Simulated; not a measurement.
Species: ortho-carborane (charge 0, multiplicity 1), formula C₂H₁₂B₁₀.

Question: How many basis functions does frozen-core CCSD(T)/def2-SVP // B3LYP-D3(BJ)/def2-SVP run with an electronic-structure code use, how many core orbitals are frozen, and how many electrons are correlated?

Answer: 228 basis functions and 12 frozen orbitals, which leaves 50 correlated electrons. Core time is of the order of minutes.
